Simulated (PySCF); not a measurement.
C3H7O (SMILES CC(C)[O-]), charge -1, singlet, at a GFN2-xTB geometry; CASSCF(8,9)/6-31G run with PySCF.

A correct input:

Here is a job for PySCF.
```python
from pyscf import gto, scf, mcscf
import numpy

mol = gto.M(
    atom='''
O     0.08899710    1.43088420   -0.08118659
C     0.01343825    0.20025079    0.32899196
H     0.01001676    0.09169714    1.48797866
C    -1.29684950   -0.56613889   -0.11540926
C     1.21578017   -0.72282944   -0.12266765
H    -1.33010427   -0.62689202   -1.20297656
H     1.23496983   -0.78685306   -1.21038645
H    -2.16956349   -0.00875399    0.22242518
H     2.15291093   -0.27830859    0.20993858
H    -1.33652727   -1.57585545    0.30207714
H     1.13210721   -1.72980240    0.29494585
''',
    basis='6-31g',
    charge=-1,
    verbose=4,
)

mf = scf.RHF(mol)
mf.kernel()
mc = mcscf.CASSCF(mf, 9, 8)
mc.fix_spin_(ss=0.0)
mc.kernel()
occ = numpy.linalg.eigvalsh(mc.fcisolver.make_rdm1(mc.ci, mc.ncas, mc.nelecas))[::-1]
ss = mc.fcisolver.spin_square(mc.ci, mc.ncas, mc.nelecas)[0]
print('natural occupations', occ.round(4), ' <S^2>', round(ss, 4))
```

It converges to -192.50480 Eh.

Edit:
```diff
 mf.kernel()
-mc = mcscf.CASSCF(mf, 9, 8)
+mc = mcscf.CASSCF(mf, 51, 8)
 mc.fix_spin_(ss=0.0)
```

Task: What does the program do after this edit?

Result: The active space reaches past the basis. The run stops with an error: `AssertionError`.

Edit:
```diff
 mf.kernel()
-mc = mcscf.CASSCF(mf, 9, 8)
+mc = mcscf.CASSCF(mf, 8, 9)
 mc.fix_spin_(ss=0.0)
```

Task: What happens when this is run?

Result: The numbers of orbitals and electrons are swapped; PySCF takes orbitals first. The run stops with an error: `AssertionError`.

Edit:
```diff
 mc.fix_spin_(ss=0.0)
+mc.max_cycle_macro = 1
 mc.kernel()
```

Task: What happens when this is run?

Result: max_cycle_macro is too small. The run doesn't converge: `1-step CASSCF not converged,   1 macro ( 21 JK   4 micro) steps`.
